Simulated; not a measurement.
The numbers below are computed, except where a source is named.
Problem. Species: the einsteinium ion Es2+. Configuration: [Rn] 5f11. Level of theory: Dirac Kohn-Sham, BLYP, spin-unpolarised, spherical densities, finite nucleus; open shells fill j = l - 1/2 first; Fermi nuclear charge, rms radius 5.85 fm (estimated from 0.836 A^(1/3) + 0.57 fm) (a radial shooting solver on a logarithmic mesh with Libxc functionals). Some entries of the table are withheld. Estimate them.

orbital  occ.  eigenvalue (eV)  <r> (bohr)
1s1/2       2        -138611.6         (1)
2s1/2       2        -26648.76     0.05032
2p1/2       2        -25802.99     0.04024
2p3/2       4        -20252.74     0.05148
3s1/2       2              (2)      0.1315
3p1/2       2        -6494.663      0.1229
3p3/2       4        -5191.446      0.1430
3d3/2       4        -4566.162         (3)
3d5/2       6        -4313.779         (4)
4s1/2       2        -1836.847      0.2839
4p1/2       2        -1652.698      0.2808
4p3/2       4        -1300.558      0.3193
4d3/2       4        -1008.772      0.3133
4d5/2       6        -945.9024      0.3243
4f5/2       6        -561.3685      0.3076
4f7/2       8        -544.0208      0.3129
5s1/2       2        -430.1599      0.5786
5p1/2       2        -354.4047      0.5963
5p3/2       4        -263.9777      0.6775
5d3/2       4        -152.8876      0.7429
5d5/2       6        -139.4898      0.7709
6s1/2       2         -71.8835       1.281
6p1/2       2         -49.5275         (5)
6p3/2       4         -35.7261         (6)
5f5/2       6         -19.5405       1.131
5f7/2       5         -17.7541       1.175

Solution. 
(1) 1s1/2 <r> (bohr): 0.01220
(2) 3s1/2 eigenvalue (eV): -6890.201
(3) 3d3/2 <r> (bohr): 0.1227
(4) 3d5/2 <r> (bohr): 0.1285
(5) 6p1/2 <r> (bohr): 1.429
(6) 6p3/2 <r> (bohr): 1.704

Cost: the calculation behind this took 0.19 s on one thread (processor not recorded).
